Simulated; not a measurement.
Species: Au3+. Configuration: [Xe] 4f14 5d8 (the NIST ground configuration). Calculated with a radial shooting solver on a logarithmic mesh with Libxc functionals: Dirac Kohn-Sham, exchange-only LDA, spin-unpolarised, spherical densities, finite nucleus; open shells are shared between the two j in proportion to 2j + 1; Fermi nuclear charge, rms radius 5.4371 fm.

Radial electron density D(r) = 4 pi r^2 rho(r):

| r (bohr) | D(r) (e/bohr) |
|---|---|
| 0.00183 | 25.03 |
| 0.00213 | 30.61 |
| 0.00246 | 36.77 |
| 0.002864 | 44.23 |
| 0.003334 | 52.65 |
| 0.003882 | 61.91 |
| 0.004519 | 71.80 |
| 0.005261 | 81.93 |
| 0.006075 | 91.27 |
| 0.007073 | 100.2 |
| 0.008234 | 107.5 |
| 0.009585 | 112.5 |
| 0.01116 | 114.5 |
| 0.01299 | 113.4 |
| 0.015 | 110.2 |
| 0.01747 | 105.7 |
| 0.02033 | 102.0 |
| 0.02367 | 101.6 |
| 0.02756 | 106.1 |
| 0.03182 | 115.2 |
| 0.03705 | 128.1 |
| 0.04313 | 140.2 |
| 0.05021 | 146.6 |
| 0.05845 | 144.0 |
| 0.06805 | 133.5 |
| 0.07859 | 121.8 |
| 0.09149 | 115.4 |
| 0.1065 | 119.8 |
| 0.124 | 130.8 |
| 0.1444 | 137.1 |
| 0.168 | 128.5 |
| 0.1941 | 107.7 |
| 0.2259 | 84.94 |
| 0.263 | 75.19 |
| 0.3062 | 80.35 |
| 0.3565 | 88.38 |
| 0.4117 | 86.34 |
| 0.4793 | 71.36 |
| 0.5579 | 51.13 |
| 0.6495 | 35.04 |
| 0.7562 | 26.31 |
| 0.8803 | 22.27 |
| 1.017 | 19.29 |
| 1.184 | 15.37 |
| 1.378 | 10.98 |
| 1.604 | 7.014 |
| 1.867 | 4.024 |
| 2.174 | 2.056 |
| 2.511 | 0.9569 |
| 2.923 | 0.3606 |
| 3.402 | 0.1097 |
| 3.961 | 0.02581 |
| 4.611 | 0.004479 |
| 5.368 | 0.0005450 |

D(r) has 4 maxima, at r = 0.0114, 0.0518, 0.144, 0.374 bohr, and minima at 0.0224, 0.0930, 0.265 bohr, inside which lie 2.03, 11.08, 29.97 electrons.

Cost: the run behind this took 0.22 s of wall time on one thread of Arm Neoverse N1. The host was shared with other jobs, which can slow a run.
